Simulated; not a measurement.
The same redistribution along the group C, Si, Ge, Sn.

Calculated with an electronic-structure code (gas phase, PBE0-D4/def2-TZVP geometries, no zero-point term in ΔE). CBS: MP2 limit from def2 TZ/QZ plus the TZ coupled-cluster correction, frozen cores. This one scheme is used for every species. Functionals use def2-TZVPP. Elements past krypton have def2 core potentials. For Ga, Ge, Sn outer-core shells are correlated without core-valence functions, which leaves a few kJ/mol of doubt a bond. Scalar relativity is left out up to krypton. One conformer a species, not always the lowest.

| reaction | CCSD(T)/CBS(def2) (eV) |
| --- | --- |
| `OC(O)(O)Cl` + `[F][GaH][SH]` → `OC(O)(F)Cl` + `[OH][GaH][SH]` | 0.44 |
| `O[Si](O)(O)Cl` + `[F][GaH][SH]` → `O[Si](O)(F)Cl` + `[OH][GaH][SH]` | -0.10 |
| `[OH][Ge]([OH])([OH])[Cl]` + `[F][GaH][SH]` → `[OH][Ge]([OH])([F])[Cl]` + `[OH][GaH][SH]` | 0.06 |
| `[OH][Sn]([OH])([OH])[Cl]` + `[F][GaH][SH]` → `[OH][Sn]([OH])([F])[Cl]` + `[OH][GaH][SH]` | ? |

(1) Fill in the missing values. (Best estimate.)

Largest T1 diagnostic: 0.014, for `[OH][GaH][SH]`.

Answers

(1) Computed: `[OH][Sn]([OH])([OH])[Cl]` + `[F][GaH][SH]` → `[OH][Sn]([OH])([F])[Cl]` + `[OH][GaH][SH]`: +0.03 eV.

Wall times of runs on species here (5 to 8 atoms): PBE0-D4/def2-TZVPP single point (10 runs), 1.8 to 4.1 s each; PBE0-D4/def2-TZVP vibrational analysis (7 runs), 51 s to 2.5 min each. They ran on 2 to 4 threads of various AMD EPYC and Arm Neoverse processors (where recorded). Some hosts were shared, and the program was a development build.
